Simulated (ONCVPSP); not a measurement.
Which change was made? (Ra, ONCV)

radium, optimised norm-conserving Vanderbilt (ONCV), made with ONCVPSP 4.0.1 (LDA (Perdew-Zunger), scalar-relativistic). Core [Xe] 4f14 5d10, reference 6s2 6p6 7s2. Waves: 6s+7s: rc 2.95 bohr, ncon 5, nbas 9, qcut 4.5 1/bohr, 2 projectors; 6p: rc 2.10 bohr, ncon 3, nbas 7, qcut 4.5 1/bohr, 2 projectors, debl 3.1 Ha; d scattering state at 0.13 Ha: rc 3.05 bohr, ncon 4, nbas 8, qcut 3.7 1/bohr, 2 projectors, debl 1.1 Ha. Local part: polynomial inside 1.65 bohr (lpopt 5, dvloc0 0 Ha). Core correction: Teter function, fcfact 5.75, rcfact 1.55.

In the d channel the program set the typed energies aside and used 0.050, 1.150 Ha.

Cutoffs, loose and tight: the cutoffs (Ha) at which the residual kinetic energy of the hardest occupied pseudo-wave falls to 1 and 0.1 mHa per electron. They do not see the model core or the augmentation charge, which bear on the density cutoff. Test errors are all-electron minus pseudo excitation energies from the reference, over the configurations 6s2 6p6 7s1; 6s2 6p6 7s0; 6s2 6p6 7s1.5; 6s2 6p6 6d0.5 7s1.5; variants that change the core or the reference have their own tests.

The base gives: outcome: generated, projector energies reset by the program; cutoff, loose: 8.6 Ha; cutoff, tight: 17 Ha; bound ghosts: s; GHOST(+) flags above zero: p; largest test error (meV): -9.9.

**Question.** After one change the result is: outcome: generated, projector energies reset by the program; cutoff, loose: 8.7 Ha; cutoff, tight: 17 Ha; bound ghosts: s; GHOST(+) flags above zero: p; largest test error (meV): -21. Which change was it?
A. local potential polynomial inside 1.65 bohr (lpopt 5, dvloc0 9 Ha)
B. local potential polynomial inside 2.05 bohr (lpopt 5, dvloc0 0 Ha)
C. functional BLYP
D. all radii but the core radius scaled by about 0.75 (s 2.22, p 1.58, d 2.30 bohr); local potential polynomial inside 1.24 bohr (lpopt 5, dvloc0 0 Ha)

**Answer.** C. The others give: all radii but the core radius scaled by about 0.75 (s 2.22, p 1.58, d 2.30 bohr); local potential polynomial inside 1.24 bohr (lpopt 5, dvloc0 0 Ha) → outcome: generated, projector energies reset by the program; cutoff, loose: 10 Ha; cutoff, tight: 66 Ha; bound ghosts: s; GHOST(+) flags above zero: p, d; largest test error (meV): -7.5 | local potential polynomial inside 1.65 bohr (lpopt 5, dvloc0 9 Ha) → outcome: generated, projector energies reset by the program; cutoff, loose: 8.6 Ha; cutoff, tight: 17 Ha; bound ghosts: s; GHOST(+) flags above zero: s; largest test error (meV): -16 | local potential polynomial inside 2.05 bohr (lpopt 5, dvloc0 0 Ha) → outcome: generated, projector energies reset by the program; cutoff, loose: 8.6 Ha; cutoff, tight: 17 Ha; bound ghosts: none; GHOST(+) flags above zero: s, p; largest test error (meV): -10.

Run times: 5 timed runs behind this took 4.1 to 5.1 s of wall time each (median 4.4 s), on one thread (processor not recorded).
